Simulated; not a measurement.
Spin states of HO (charge +1) ([OH+]). Each multiplicity (1, 3, 5) was relaxed separately, from its own r2SCANh/def2-TZVP geometry; that of the singlet:

```xyz
2

O      0.5162     0.0098    -0.0151
H     -0.5162    -0.0098     0.0151
```

Charge 1. Energies are electronic, without zero-point terms. Only these multiplicities were tried. The multiplicity alone is fixed; the spatial state is the one that the search reached.

Results with frozen-core CCSD(T)/def2-TZVP (restricted for the singlet, unrestricted otherwise):

```
state    ΔE (kcal/mol)  <S²> of the reference  point group                                                          bonding                              Hessian
-------  -------------  ---------------------  -----------  ---------------------------------------------------------------  -----------------------------------
singlet           58.5                   0.00          C∞v                                                       same bonds                              minimum
triplet            0.0                   2.01          C∞v                                                       same bonds                              minimum
quintet          113.8                   6.01          C∞v  complex of O + H (closest contact O···H 3.3 Å, total charge +1)  minimum of the loosely bound pieces
```

- singlet: Bond lengths (Å): O1–H2 1.033.
- triplet: Bonds (Å): O1–H2 1.036.
- quintet: Shortest distance (Å): O1···H2 3.25.

singlet: The log notes that the restricted HF determinant, a minimum among restricted ones, is lowered by spin polarisation, as is common in HF with low-lying triplets, stretched bonds or diradicals.
singlet: A triplet lies lower and the symmetry allows degenerate orbitals, so this restricted singlet may rest on one determinant of a state that needs two.
quintet: Which piece holds the charge and spin is not read from the run.
quintet: Distances between the pieces and their soft modes are only loosely converged.
